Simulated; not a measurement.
Family: H-ended Si nanodots. Isolated molecules, 0 K electronic values unless said otherwise. Each species was relaxed from one start; no search for lower structures was made at this level. Strings in code marks are SMILES.

Method: CAM-B3LYP-D3(BJ)/def2-SVP // PBE-D3(BJ)/def2-SVP.

```json
[
 {"species": "Si10H16 nanodot `[SiH2]1[SiH]2[SiH2][SiH]3[SiH2][SiH]1[SiH2][SiH]([SiH2]2)[SiH2]3`", "HOMO (eV)": "-9.02", "LUMO (eV)": "0.03", "dipole moment (D)": "0.00"},
 {"species": "Si14H20 nanodot `[SiH2]1[SiH]2[SiH2][SiH]3[SiH]4[SiH2][SiH]5[SiH2][SiH]([SiH]14)[SiH]([SiH2]2)[SiH]3[SiH2]5`", "HOMO (eV)": "-8.43", "LUMO (eV)": "-0.07", "dipole moment (D)": "0.00"},
 {"species": "Si17H36 nanodot", "HOMO (eV)": "-8.55", "LUMO (eV)": "-0.26", "dipole moment (D)": "–"},
 {"species": "Si26H32 nanodot", "HOMO (eV)": "-8.18", "LUMO (eV)": "-0.33", "dipole moment (D)": "0.00"}
]
```
